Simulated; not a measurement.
Total energies of CHGaO2.

```xyz
5

O     1.2409    2.0003    1.2933
C     0.9635    1.1174    0.6041
O     0.6873    0.2303   -0.0895
Ga   -1.8530   -1.2317   -0.3195
H    -1.0387   -2.1163   -1.4885
```

Total charge 0; spin multiplicity 1. Correlated methods include outer-core shells of Ga, which these sets cover unevenly. Scalar relativity is left out up to krypton. The bonds changed during the relaxation, so this is another structure than the one it started from. The structure was optimised at the PBE0-D4/def2-TZVP level. Basis def2-TZVPP, the Gaussian-basis code of the program.

RPA on PBE orbitals: Hartree–Fock energy of these orbitals -2111.45229 Eh, correlation -1.22917 Eh (frozen core).

```
functional  energy without D4 (Eh)  D4 term (kJ/mol)
    revPBE             -2113.90191             -23.4
    r2SCAN             -2113.97907              -2.0
```

**Question.** Give the same for LDA (SPW92), PBE, BLYP, B97M-V, PBE0, B3LYP, r2SCANh, r2SCAN0, HSE06 (plane-wave form), BHLYP, CAM-B3LYP, LC-ωPBE, ωB97X-V, ωB97M-V, B2PLYP, PBE-QIDH. (An estimate is asked.)

**Answer.** The calculation gave: 
```
             functional  energy without D4 (Eh)  D4 term (kJ/mol)
            LDA (SPW92)             -2109.63939                 –
                    PBE             -2113.60163              -8.0
                   BLYP             -2114.14776             -17.5
                 B97M-V             -2113.67659                 –
                   PBE0             -2113.62676              -6.9
                  B3LYP             -2114.14395             -13.0
                r2SCANh             -2113.95363              -2.2
                r2SCAN0             -2113.91703              -2.4
HSE06 (plane-wave form)             -2113.61794              -6.4
                  BHLYP             -2113.96429             -10.3
              CAM-B3LYP             -2114.13947              -7.1
                LC-ωPBE             -2113.70185                 –
                ωB97X-V             -2113.84063                 –
                ωB97M-V             -2113.93499                 –
                 B2PLYP             -2113.60191                 –
               PBE-QIDH             -2113.25268                 –
```

B3LYP takes the VWN-RPA correlation (the form of Gaussian; ORCA's B3LYP/G). HSE06 is the plane-wave form, built on full-range PBE exchange. The double hybrids freeze the cores in their second-order part.

LC-ωPBE has ω = 0.4 bohr⁻¹.

Wall times of runs on this molecule (5 atoms): PBE0-D4/def2-TZVPP single point, 1.8 s; LC-wPBE/def2-TZVPP single point, 1.9 s; B97M-V/def2-TZVPP single point, 6 s; wB97M-V/def2-TZVPP single point, 8 s; PBE0-D4/def2-TZVP relaxation, 28 s; PBE0-D4/def2-TZVP vibrational analysis, 56 s. They ran on 2 threads of Arm Neoverse V1. The hosts were shared, so the times are rough. The program was a development build.
